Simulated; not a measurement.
Born–Oppenheimer molecular dynamics of CH5Cl2Ga (9 atoms, charge 0, multiplicity 1). It starts at the highest image of a converged band. Of that band: Beside the main top the profile has a ripple of under 15 meV (maxima at images 1, 5), which may be a very shallow well or noise. Neighbouring images differ by up to 1.4 eV, so the band resolves the path poorly. A vibrational analysis at the climbing image gives one clearly imaginary mode, 1497i cm⁻¹: a first-order saddle point.

Theory: RKS r2SCAN/def2-SVP.

| Property | Result |
| --- | --- |
| ensemble | NVE (velocity Verlet) |
| time step | 0.5 fs |
| steps asked | 200 |
| starting velocities drawn for | 300 K |
| seed | 9055 |

First frame:

```xyz
9
Properties=species:S:1:pos:R:3
Ga -0.094 -0.389 0.096
C -0.035 -0.026 2.192
H -1.026 0.397 2.411
H 0.196 -0.750 2.997
H 0.753 0.742 2.243
Cl 1.681 0.288 -0.891
Cl -2.041 -0.033 -0.718
H 0.077 -2.048 0.582
H 0.059 -1.340 1.442
```

Q: What does the run give?

A: The run went to its last step.

```yaml
steps_done: 200
time_covered: 100 fs
mean_temperature_over_the_second_half: 1786 K
spread_of_the_potential_energy_over_the_second_half: 22.5 meV per atom
mean_potential_energy_of_the_second_half_above_the_start: -149.5 meV per atom
```

The conserved energy stayed within 0.6 meV per atom of its start (net change -0.058 meV per atom), so the integration is sound. The kinetic energy rose, since the run started high on the potential surface and went downhill. It ends in pieces (CH4 + Cl2GaH), so much of that is their flight and rotation, not heat. A run of 0.1 ps of so small a system gives no equilibrium averages. The orbitals stay closed-shell, which can raise the energy where a bond breaks towards radicals; this wasn't checked here.

Q: What happens to the structure?

A: Between its relaxed ends the band would form Ga1–H8, C2–H9 and break Ga1–C2, H8–H9. These pairs go: Ga1–H8 1.74 → 1.53 Å, C2–H9 1.52 → 1.15 Å, Ga1–C2 2.13 → 4.57 Å, H8–H9 1.11 → 6.94 Å. In the last frame they stand as after the step (other bonds may differ from the relaxed reactants and products). Also parted: Ga1–H9 1.65 → 5.64 Å. It ends as CH4 + Cl2GaH. Pairs count as bonded within 1.25 times the sum of covalent radii (0.12 Å more for H–H). This is one draw of velocities; another would differ in detail.

Q: How do temperature and energy run in time?

A: 
| time (fs) | T (K) | potential energy less start (eV) | conserved less start (meV/atom) |
| --- | --- | --- | --- |
| 0 | 300 | 0.000 | 0.00 |
| 5 | 173 | 0.116 | 0.07 |
| 10 | 446 | -0.131 | 0.11 |
| 15 | 664 | -0.325 | 0.48 |
| 20 | 1083 | -0.708 | 0.10 |
| 25 | 1507 | -1.097 | -0.51 |
| 30 | 1619 | -1.196 | -0.28 |
| 35 | 1665 | -1.235 | -0.02 |
| 40 | 2089 | -1.624 | -0.59 |
| 45 | 1760 | -1.319 | 0.16 |
| 50 | 1975 | -1.514 | 0.09 |
| 55 | 1714 | -1.279 | 0.05 |
| 60 | 1415 | -1.006 | 0.28 |
| 65 | 1488 | -1.076 | -0.10 |
| 70 | 1639 | -1.214 | -0.27 |
| 75 | 1774 | -1.335 | -0.09 |
| 80 | 1900 | -1.450 | -0.17 |
| 85 | 2131 | -1.656 | 0.07 |
| 90 | 1987 | -1.527 | -0.02 |
| 95 | 1693 | -1.261 | -0.01 |
| 100 | 1583 | -1.161 | -0.06 |

Time of the run: 9 min on 4 threads of Arm Neoverse V1, on a shared host, peak memory 0.19 GiB.
